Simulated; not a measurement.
The same substitution along the group F, Cl, Br.

Isolated molecules relaxed with PBE0-D4/def2-TZVP; ΔE leaves out vibrations. CCSD(T)/CBS is the MP2 limit (def2-TZVPP, def2-QZVPP) plus CCSD(T) − MP2 in def2-TZVPP, frozen cores. DFT in def2-TZVPP. For Br outer-core shells are correlated without core-valence functions, which leaves a few kJ/mol of doubt a bond. Scalar relativity is left out up to krypton. Each species was taken in one conformer, which may not be the lowest.

| reaction | r2SCAN-D4 (kJ/mol) |
| --- | --- |
| `CCCCF` + `CBS` → `CBSCC` + `CCF` | 3 |
| `CCCCCl` + `CBS` → `CBSCC` + `CCCl` | 3 |
| `CCCCBr` + `CBS` → `CBSCC` + `CCBr` | 3 |

(1) Give the CCSD(T)/CBS values in the same order. (Best estimate.)

Largest T1 diagnostic: 0.013, for `CBS`.

Results:

(1) The program gave: 5, 6, 7 kJ/mol.

Wall times of runs on species here: PBE0-D4/def2-TZVP vibrational analysis (7 runs), 30 s to 3.5 min each. They ran on 2 to 4 threads of various AMD EPYC, Arm Neoverse and Intel Xeon processors (where recorded), plus one NVIDIA H100 GPU for one of the runs. Some shared hosts and GPUs; development build.
